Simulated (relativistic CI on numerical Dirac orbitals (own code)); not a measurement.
Method of calculation: Dirac-Coulomb-Breit CI, orbitals from a KLI potential per configuration, model QED, unscaled Slater integrals (own radial code, finite nucleus).

The strongest absorption lines from the ground level of an ion, among the configurations computed and to levels below about 405 eV (vacuum wavelength in nm, gf): 3.7722 (4.9), 3.7984 (1.2), 3.8096 (2.6), 3.8734 (1.1), 4.1816 (0.57), 4.5952 (0.36), 4.5961 (0.48), 4.6912 (0.44).

(1) Which ion is it?
A. Bi XLV
B. Au XLI
C. Fr XLIX
D. Pa LIII

Results:

(1) C. Fr XLIX has 39 electrons and the ground level 4s2 4p6 4d3 4F_3/2; the strongest line goes to 4s2 4p6 4d2 4f 2F°_5/2. The pattern of lines fixes the number of electrons, and along that sequence the line energies rise steadily with the charge (about as its square where n changes within one kind of shell, about linearly where n is kept but much faster in heavy ions where fine structure, which grows about as Z⁴, sets the gap, and irregularly where shells cross), which fixes Z. Configurations outside the model, such as inner-shell arrays, can give stronger lines. At this charge energies of transitions that change n are usually good to better than 1 %, and those within a shell (Δn = 0) to a few per cent.

LS names give the leading component of a level, which can be under half, so a name can repeat, a term be missing and a line seem to break the LS rules.

Timing: the calculation behind this took 1.2 s (wall time) on one thread of Intel Xeon 6975P-C (Granite Rapids). The host was shared, so the time is rough.
